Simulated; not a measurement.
`BN[SiH2]C` + H–F → `BN[SiH2]F` + CH₄ at 500 K and 1 bar (ligand exchange at the Si–C bond).

Computed with an electronic-structure code on PBE0-D4/def2-TZVP structures; ΔE is electronic, products minus reactants. CCSD(T)/CBS adds triple-zeta CCSD(T) − MP2 to the extrapolated MP2 energy (def2 sets, frozen cores). This one scheme is used for every species. Each species was taken in one conformer, which may not be the lowest.

```csv
species,CCSD(T)/CBS energy (Eh),H − E (kJ/mol),S (J/(mol·K))
`BN[SiH2]C`,-411.50828,288.8,398.4
H–F,-100.39570,39.4,188.7
`BN[SiH2]F`,-471.49877,193.4,364.6
CH₄,-40.46206,135.6,206.8
```

H − E and S are ideal-gas, rigid-rotor, harmonic terms from PBE0-D4/def2-TZVP, for one conformer and one mirror image of each species. 1 Eh = 2625.50 kJ/mol, R = 8.31446 J/(mol·K).

Q: By hand: ΔE, ΔH, ΔS and ΔG.

A: ΔE = (-471.49877) + (-40.46206) − (-411.50828) − (-100.39570) = -0.05685 Eh = -149.3 kJ/mol. Δ(H − E) = 193.4 + 135.6 − 288.8 − 39.4 = 0.8, so ΔH = -148.5 kJ/mol. ΔS = 364.6 + 206.8 − 398.4 − 188.7 = -15.7 J/(mol·K). ΔG = -148.5 − 500 × (-15.7)/1000 = -140.7 kJ/mol.

Q: By hand: the equilibrium constant, and the temperature at which ΔG would vanish if ΔH and ΔS stayed fixed.

A: log₁₀ K = −ΔG/(RT ln 10) = 14.7. ΔG = 0 at ΔH/ΔS = 9459 K, far beyond where these terms or the molecules hold.

ΔH outweighs TΔS. A doubt of 5 kJ/mol in ΔE shifts log₁₀ K by 0.5 here. Other conformers and mirror images would add mixing entropy, several J/(mol·K) or more a flexible species. Modes under 60 cm⁻¹, often nearly free rotors, make the harmonic entropy too high. These are equilibria of isolated gas molecules and say nothing of rates. Largest T1 diagnostic: 0.012 (customary marks: 0.02 for closed shells, 0.045 for open ones).

Wall-clock times of runs on species here (2 to 12 atoms): PBE0-D4/def2-TZVP relaxation (4 runs), 0.76 to 37 s each; PBE0-D4/def2-TZVP vibrational analysis (4 runs), 1.2 s to 3.8 min each. They ran on 2 threads of Arm Neoverse V2 (where recorded). Some hosts were shared with other jobs. The program was a development build.
